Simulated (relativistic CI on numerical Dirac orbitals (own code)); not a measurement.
**Ra⁴⁺: sensitivity of the levels to the model**

Base calculation: Dirac-Coulomb-Breit CI, separate exchange-only KLI orbitals for each configuration, a model potential for QED, valence Slater integrals scaled by 0.85, P86 correlation energy added to each configuration.

CI space (outside the closed core [Xe] 4f14 5d10): 6s²6p⁴, 6s6p⁵, 6s²6p³6d, 6p⁶, 6s²6p³5f, 6s²6p³6f, 6s²6p³7s, 6s6p⁴6d, 6s²6p³7p, 6s²6p²5f6d, 6s6p⁴6f, 6s²6p³7d, 6s²6p³8s, 6s²6p³8p, 6s²6p³5g, 6s²6p³8d, 6s6p⁴5f, 6s²6p³7f, 6s²6p³9s, 6s²6p³9p, 6s6p⁴7s, 6s²6p²5f5g, 6s²6p²5f7s, 6s²6p²6d6f, 6s6p³6d7s, 6s²6p²5f², 6s²6p5f²6d, 6s²6p5f³, 6s²6p5f²6f, 6s²6p5f²7s, 6s6p²5f²6d, 6s²6p²6d², 6s²6p6d³, 6s²6p5f6d², 6s²6p6d²6f, 6s²6p6d²7s, 6s6p²6d³. Double excitations out of closed p, d and f shells are left out; levels of such configurations are missing from the list, as are those of other unlisted configurations, and high levels can miss mixing partners. These lack a partner that the ground configuration has and come out too high: 6s²6p³7p, 6s6p⁴6f, 6s²6p³7d, 6s²6p³8s, 6s²6p³8p.

The lowest level and the first level of each name with at least 55 % of one term (blank where a level has no safe partner in the second run):

| Level | Base (cm⁻¹) | Shift (cm⁻¹) |
| --- | --- | --- |
| 6s²6p⁴ ³P2 | 0.0 | 0.0 |
| 6s²6p⁴ ³P1 | 49548.3 | +512.7 |
| 6s²6p⁴ ¹D2 | 56294.9 | -174.0 |
| 6s²6p³6d ³G°5 | 213371.3 | +52.6 |
| 6s²6p³5f ³G5 | 214250.4 |  |
| 6s²6p³5f ³H6 | 217475.5 | -539.7 |
| 6s²6p³5f ³D1 | 219343.1 | -849.7 |
| 6s²6p³5f ³D2 | 219717.4 | -953.2 |
| 6s²6p³5f ³F3 | 221702.8 | -1043.3 |
| 6s²6p³5f ³P1 | 223047.4 | -1220.1 |

At this charge configurations can still be misplaced by up to about 7 % of their energy. Levels and lines within the n = 5 or 6 shells can be off by up to 10 % or somewhat more, and those that change n by about 2 %, since core polarisation is missing. Levels that differ in their count of f electrons can be misplaced by several ten thousand cm⁻¹, since the correlation energy of f electrons is missing or only estimated; rates across such gaps can be off by orders of magnitude.

Q: One thing was changed in a second run, which moved the levels as shown. Which?
A. non-relativistic limit
B. Slater integrals left unscaled
C. configuration mixing switched off
D. Breit term removed
E. QED terms removed
F. valence Slater integrals scaled by 0.75

A: F. Valence Slater integrals scaled by 0.75. Scaling acts on the splittings between terms and on the mixing, and leaves the fine structure of pure LS terms nearly alone; in jj coupling it moves the levels of one term differently.

LS names give the leading component of a level, which can be under half, so a name can repeat, a term be missing and a line seem to break the LS rules.

Timing: two timed runs behind this took 35 s of wall time each, on one thread of Arm Neoverse N1. The hosts were shared with other jobs, which can slow a run.
